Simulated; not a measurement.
Coulomb parameter of the 6d shell of neutral hassium in the model configuration [Rn] 5f14 6d7 7s1, as a second difference U = [E(n + 0.25) + E(n - 0.25) - 2 E(n)] / (0.25)^2 with all orbitals relaxed. "Bare": the charge of the atom changes with n. "Screened": the 7s shell takes up the change at fixed total charge, which measures U(6d,6d) + U(7s,7s) - 2 U(6d,7s). All-electron calculation, scalar-relativistic Kohn-Sham, BLYP, spin-unpolarised, spherical densities, point nucleus. Program: a radial shooting solver on a logarithmic mesh with Libxc functionals.

| case | configuration | E - E(n) (eV) |
|---|---|---|
| start | [Rn] 5f14 6d7 7s1 | 0.000 |
| bare +0.25 | [Rn] 5f14 6d7.25 7s1 | -0.834 |
| bare -0.25 | [Rn] 5f14 6d6.75 7s1 | 1.318 |
| screened +0.25 | [Rn] 5f14 6d7.25 7s0.75 | 0.756 |
| screened -0.25 | [Rn] 5f14 6d6.75 7s1.25 | -0.737 |

U(bare) = 7.751 eV, U(screened by 7s) = 0.295 eV, against the Slater integral F0(6d,6d) = 11.527 eV with frozen orbitals. The step up makes a negative ion, whose loosely bound charge lowers the bare value.

Time and hardware: 5 timed runs behind this took 0.22 to 0.23 s of wall time each (median 0.23 s), on one thread (processor not recorded).
